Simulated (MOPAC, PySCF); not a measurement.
[Mo(OH)2(CH3)4], neutral singlet in the gas phase. 

Cartesian coordinates (Å):
```xyz
21

Mo    -0.3201     0.1945    -0.0858
O     -1.7967     0.2217    -1.2564
H     -2.0837    -0.5019    -1.8478
O     -1.1705     0.2107     1.6079
H     -0.8718    -0.2696     2.4043
C     -0.0191     2.2995    -0.1237
H      0.3398     2.7480    -1.0674
H      0.6328     2.6098     0.7180
H     -1.0642     2.6260     0.0855
C      0.0429    -1.5400    -1.4013
H     -0.7459    -2.2589    -1.0752
H      1.0232    -2.0423    -1.3330
H     -0.1361    -1.2547    -2.4606
C      1.7161     0.5088    -0.8781
H      1.5318     0.9329    -1.8912
H      2.3327    -0.4020    -0.9890
H      2.2897     1.2627    -0.3004
C      0.9213    -1.1768     1.0957
H      1.7651    -1.6769     0.5910
H      0.2727    -1.9484     1.5659
H      1.3343    -0.5083     1.8877
```
Charge 0, spin multiplicity 1.

All levels are single points at this geometry (BP86-D3(BJ)/def2-SVP); Pople sets use spherical d functions. Orbital energies aren't observables, and empty levels follow the basis.

| level | HOMO (eV) | LUMO (eV) | gap (eV) | dipole (D) | vertical IE, Delta-SCF (eV) |
|---|---|---|---|---|---|
| B3LYP-D3(BJ)/def2-TZVP in PySCF | -7.14 | -2.44 | 4.70 | 0.90 | – |
| PBE-D3(BJ)/def2-TZVP in PySCF | -6.07 | -3.06 | 3.01 | 0.85 | – |
| TPSSh-D3(BJ)/def2-TZVP in PySCF | -6.63 | -2.64 | 3.99 | 0.87 | – |
| B3LYP/6-311+G** (LANL2DZ on Mo) in PySCF | -7.23 | -2.64 | 4.58 | 1.12 | – |
| B3LYP/6-31G* (LANL2DZ on Mo) in PySCF | -6.90 | -2.28 | 4.62 | 1.07 | 8.82 |
| B3LYP/LANL2DZ in PySCF | -7.01 | -2.41 | 4.61 | 1.51 | – |
| BP86/6-31G* (LANL2DZ on Mo) in PySCF | -5.91 | -2.97 | 2.94 | 1.00 | – |
| M06-2X/6-31G* (LANL2DZ on Mo) in PySCF | -8.43 | -1.26 | 7.17 | 1.18 | – |
| SVWN5/6-31G* (LANL2DZ on Mo) in PySCF | -5.90 | -3.03 | 2.88 | 1.02 | 8.60 |
| HF/6-31G* (LANL2DZ on Mo) in PySCF | -10.17 | 1.43 | 11.60 | 1.78 | – |
| AM1 in MOPAC | -10.45 | -0.36 | 10.09 | 1.19 | – |
| PM6 in MOPAC | -8.98 | 1.24 | 10.22 | 1.11 | – |
| PM7 in MOPAC | -9.33 | 1.06 | 10.39 | 1.40 | – |
